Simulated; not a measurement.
Program: an electronic-structure code. Geometries: PBE0-D4/def2-TZVP. ΔE: electronic, gas phase. CCSD(T)/CBS is the MP2 limit (def2-TZVPP, def2-QZVPP) plus CCSD(T) − MP2 in def2-TZVPP, frozen cores. DFT in def2-TZVPP. B3LYP here is the variant with VWN-RPA as its local correlation; programs differ in this. For Br outer-core shells are correlated without core-valence functions, which leaves a few kJ/mol of doubt a bond. Scalar relativity is left out up to krypton. Each species was taken in one conformer, which may not be the lowest. Close contacts that the SMILES don't draw, and that count in the energies: S···B 2.13 Å in `CB[SiH](O)S`.

Reaction (redistribution): `COBBr` + `CB[SiH](O)S` → `COB(S)Br` + `CB[SiH2]O`

| level | ΔE (kJ/mol) | difference from CCSD(T)/CBS |
| --- | --- | --- |
| PBE-D4 | 24.6 | 19.2 |
| r2SCAN-D4 | 13.7 | 8.3 |
| PBE0-D4 | 16.1 | 10.7 |
| B3LYP-D4 | 3.1 | -2.3 |
| ωB97X-V | 0.9 | -4.5 |
| ωB97M-V | 9.2 | 3.8 |
| B2PLYP | 3.4 | -2.0 |
| PBE | 23.1 | 17.7 |
| r2SCAN | 13.4 | 8.0 |
| PBE0 | 14.8 | 9.4 |
| B3LYP | 0.8 | -4.6 |
| HF/def2-TZVPP | -38.7 | -44.1 |
| MP2/def2-TZVPP | 12.3 | 6.9 |
| SCS-MP2/def2-TZVPP | 2.7 | -2.7 |
| CCSD/def2-TZVPP | -2.7 | -8.1 |
| CCSD(T)/def2-TZVPP | 5.0 | -0.4 |
| HF/def2-QZVPP | -38.6 | -44.0 |
| MP2/def2-QZVPP | 12.5 | 7.1 |
| SCS-MP2/def2-QZVPP | 2.7 | -2.7 |
| HF/CBS(def2) | -38.6 | -44.0 |
| MP2/CBS(def2) | 12.6 | 7.2 |
| CCSD/CBS(def2) | -2.3 | -7.7 |
| CCSD(T)/CBS | 5.4 | 0 |

Largest T1 diagnostic among the species: 0.012.

From PBE to PBE0 (25 % exact exchange), in def2-TZVPP and without D4, ΔE moves by −8.3 kJ/mol. In def2-TZVPP, CCSD(T) changes the Hartree–Fock value by +43.7 kJ/mol (the triples alone add +7.7 kJ/mol) and MP2 changes it by +50.9 kJ/mol.

CCSD(T)/CBS has its own doubt, a few kJ/mol and more with outer-core shells, so smaller differences from it don't rank the levels.

Wall-clock times of runs on species here (8 to 12 atoms): PBE-D4/def2-TZVPP single point (4 runs), 1.1 to 3 s each; r2SCAN-D4/def2-TZVPP single point (4 runs), 2.1 to 6.5 s each; B97M-V/def2-TZVPP single point (3 runs), 3.9 to 11 s each; wB97M-V/def2-TZVPP single point (4 runs), 4.8 to 15 s each; PBE0-D4/def2-TZVP relaxation (4 runs), 11 to 43 s each; CCSD(T)/def2-TZVPP single point (4 runs), 37 s to 6.2 min each. They ran on 2 to 4 threads of Arm Neoverse V1 or Arm Neoverse V2 (where recorded). Some hosts were shared, so the times are rough. The program was a development build.
